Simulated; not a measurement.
Pu, 94 electrons, occupied as [Rn] 5f6 7s2 (the NIST ground configuration).

Method: scalar-relativistic Kohn-Sham, BP86, spin-polarised, spherical densities, point nucleus; open shells are filled with parallel spins first (spin-orbit coupling, left out, can overturn this in heavy ions); computed with a radial shooting solver on a logarithmic mesh with Libxc functionals.

Energy parts (eV):
| part | energy |
|---|---|
| total | -804752.37 |
| kinetic | 956968.16 |
| electron-nucleus | -2046982.19 |
| Hartree | 298702.25 |
| exchange-correlation | -13440.60 |

Orbitals (lengths in bohr, moments of r in powers of bohr; <r^-3> diverges for s and p1/2):
orbital	occ.	eigenvalue (eV)	<r>	<r^4>	<r^-3>
1s up	1	-122422.3	0.01320	1.736e-07	-
1s down	1	-122422.3	0.01320	1.736e-07	-
2s up	1	-23076.67	0.05541	0.00002354	-
2s down	1	-23076.66	0.05541	0.00002354	-
2p up	3	-19005.70	0.05199	0.00002199	52140
2p down	3	-19005.68	0.05199	0.00002199	52140
3s up	1	-5865.482	0.1430	0.0008299	-
3s down	1	-5864.927	0.1430	0.0008298	-
3p up	3	-4742.186	0.1479	0.001009	12760
3p down	3	-4741.605	0.1479	0.001009	12760
3d up	5	-3804.227	0.1347	0.0007813	1388
3d down	5	-3803.775	0.1347	0.0007811	1388
4s up	1	-1511.914	0.3091	0.01659	-
4s down	1	-1511.551	0.3091	0.01659	-
4p up	3	-1145.567	0.3340	0.02334	3392
4p down	3	-1145.266	0.3340	0.02333	3391
4d up	5	-789.4521	0.3462	0.02915	337.9
4d down	5	-789.1224	0.3462	0.02912	337.8
4f up	7	-416.1850	0.3405	0.03246	76.22
4f down	7	-415.6550	0.3404	0.03235	76.21
5s up	1	-337.7195	0.6396	0.2924	-
5s down	1	-335.9250	0.6381	0.2897	-
5p up	3	-223.6128	0.7219	0.4877	818.6
5p down	3	-221.2231	0.7198	0.4822	826.1
5d up	5	-106.8510	0.8449	0.9932	66.75
5d down	5	-103.8737	0.8420	0.9838	67.56
5f up	6	-3.0089	1.411	18.50	6.459
5f down	0	-0.0988	1.619	126.4	5.912
6s up	1	-50.1369	1.412	7.171	-
6s down	1	-47.0463	1.424	7.487	-
6p up	3	-23.2640	1.768	18.99	126.8
6p down	3	-20.9105	1.804	20.99	119.6
6d up	0	-1.7213	3.479	474.1	3.221
6d down	0	-1.0075	4.075	1003	2.218
7s up	1	-4.1629	4.040	536.2	-
7s down	1	-3.7387	4.230	647.8	-
7p up	0	-1.0838	6.147	3294	7.080
7p down	0	-0.9715	6.432	3978	6.222

The highest occupied level is 5f up at -3.009 eV. Summed over all electrons, <r^2> = 97.47 bohr^2, which gives a Langevin (diamagnetic) susceptibility term of -77.2 x 10^-6 cm^3/mol. Spin moment in Bohr magnetons: 6. The density falls to 0.001 e/bohr^3 at r = 5.23 bohr.

Run time: the calculation behind this needed 0.45 s of wall time on one thread (processor not recorded).
